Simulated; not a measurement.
Basis-set extrapolation for `[CH3][AlH-]([CH3])[OH+][SiH3]` (PBE0-D4/def2-TZVP geometry, frozen core). Multiplicity 1, RHF reference.

```json
{"": "HF", "def2-TZVPP": "-687.997602", "def2-QZVPP": "-688.022259"}
{"": "MP2 correlation", "def2-TZVPP": "-0.832953", "def2-QZVPP": "-0.891515"}
{"": "CCSD(T) correlation", "def2-TZVPP": "-0.928843", "def2-QZVPP": "not run"}
```

Energies in hartree. Use E(X) = E(∞) + A·exp(−7.88·√X) for Hartree–Fock and E(X) = E(∞) + B·X^(−2.97) for correlation, with X = 3 and 4, and add CCSD(T) minus MP2 of the smaller set to the MP2 limit.

Task: What is the CCSD(T) energy at the basis-set limit?

Result: HF limit: -688.022259 + (-0.024657) × 0.13774 = -688.02566. MP2 limit: -0.891515 + (-0.058562) × 0.74074 = -0.93489. Higher-order term: -0.928843 − (-0.832953) = -0.09589. Total: -689.05644 hartree, 3.54 eV below CCSD(T)/def2-TZVPP.

Wall times of runs on this molecule (16 atoms): PBE0-D4/def2-TZVPP single point, 5.5 s; CCSD(T)/def2-TZVPP single point, 22 min. They ran on 4 threads of Arm Neoverse V2. The hosts were shared with other jobs. The program was a development build.
